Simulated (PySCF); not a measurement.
C₂H₆FNOSi, SMILES N[Si]1(F)COC1. Atoms are numbered in the order given.

```xyz
12

N      1.8353    -0.2783    -0.6670
Si     0.3988     0.0301     0.2115
F      0.7122     0.4038     1.7726
C     -1.0372    -1.1469    -0.0830
O     -1.6576    -0.1228    -0.8935
C     -0.9124     1.0870    -0.6246
H      2.3230    -1.1621    -0.5605
H      2.4851     0.4717    -0.8808
H     -0.8794    -2.0649    -0.6727
H     -1.6567    -1.3958     0.7985
H     -0.6733     1.6110    -1.5645
H     -1.4799     1.7745     0.0295
```

Coordinates come from a ωB97X-D3(BJ)/def2-SVP optimisation. This is a generated structure with no PubChem entry under its InChIKey; it may be hypothetical. Other conformers were not sampled.

Computed with PBE/def2-TZVP (PySCF).

ESP charges are fitted to the potential on shells at 1.4 to 2.0 van der Waals radii. Atomic charges (e):

```tsv
atom	Löwdin	ESP fit	IAO	meta-Löwdin
N1	-0.23	-1.05	-0.84	-0.71
Si2	0.05	0.83	1.36	1.17
F3	0.00	-0.35	(withheld)	-0.49
C4	-0.39	-0.16	(withheld)	-0.28
O5	0.15	-0.26	-0.39	-0.37
C6	-0.39	-0.20	(withheld)	-0.28
H7	0.16	0.40	0.28	0.24
H8	0.16	0.40	0.28	0.24
H9	0.12	0.10	(withheld)	0.12
H10	0.12	0.08	(withheld)	0.12
H11	0.12	0.11	(withheld)	0.12
H12	0.12	0.09	(withheld)	0.12
```

Fill in the missing entries. (The exact figures need the calculation; the answer reports its results.)


- F3, IAO: -0.52
- C4, IAO: -0.38
- C6, IAO: -0.38
- H9, IAO: 0.15
- H10, IAO: 0.15
- H11, IAO: 0.15
- H12, IAO: 0.15

Give the Mayer and Wiberg (Löwdin basis) orders of the bonds. (Estimate from the structure and the level; the computed values follow.)


```csv
bond,Mayer,Wiberg
N1–Si2,1.23,1.55
Si2–F3,1.16,1.68
Si2–C4,0.99,1.06
C4–O5,1.01,1.43
Si2–C6,0.99,1.06
O5–C6,1.01,1.42
N1–H7,0.91,0.95
N1–H8,0.91,0.95
C4–H9,0.93,0.90
C4–H10,0.92,0.89
C6–H11,0.93,0.90
C6–H12,0.92,0.89
```
